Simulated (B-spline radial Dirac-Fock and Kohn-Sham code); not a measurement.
**The M4-N67N67 Auger spectrum of Pa¹³⁺**

System: the Pa¹³⁺ ion, configuration 1s2 2s2 2p6 3s2 3p6 3d10 4s2 4p6 4d10 4f14 5s2 5p6 5d10.

These are calculated numbers from a radial atomic solver; the model is relaxed Dirac-Fock hole states (ΔSCF) with Breit and QED corrections and a finite nucleus. The two-hole levels come from diagonalising the Coulomb interaction among the jj configurations; intensities are independent-particle Coulomb rates. Kinetic energies are from the vacuum level. No correlation.

```tsv
kinetic energy (eV)	J	leading jj holes (weight)	leading LS term (weight)	intensity (%)
2603.6	0	N6N6 (0.91)	¹S0 (0.72)	0.8
2615.5	2	N6N6 (0.91)	¹D2 (0.48)	4.2
2620.6	4	N6N6 (0.99)	³H4 (0.65)	20.5
2621.4	1	N6N7 (1.00)	³P1 (1.00)	0.5
2622.9	6	N6N7 (0.97)	¹I6 (0.96)	50.8
2624.7	2	N6N7 (0.85)	³P2 (0.57)	1.1
2626.3	0	N7N7 (0.91)	³P0 (0.72)	0.0
2629.4	3	N6N7 (1.00)	³F3 (1.00)	2.6
2629.8	4	N6N7 (0.99)	³F4 (0.35)	7.4
2631.6	5	N6N7 (1.00)	³H5 (1.00)	11.1
2634.5	2	N7N7 (0.94)	¹D2 (0.51)	0.3
2639.5	4	N7N7 (1.00)	³F4 (0.60)	0.2
2641.0	6	N7N7 (0.97)	³H6 (0.96)	0.4
```

The strongest line, by its leading LS label ¹I6, lies at 2622.9 eV. The mean weight of the leading component is 0.96 in jj and 0.73 in LS coupling, so jj labels describe these levels better.
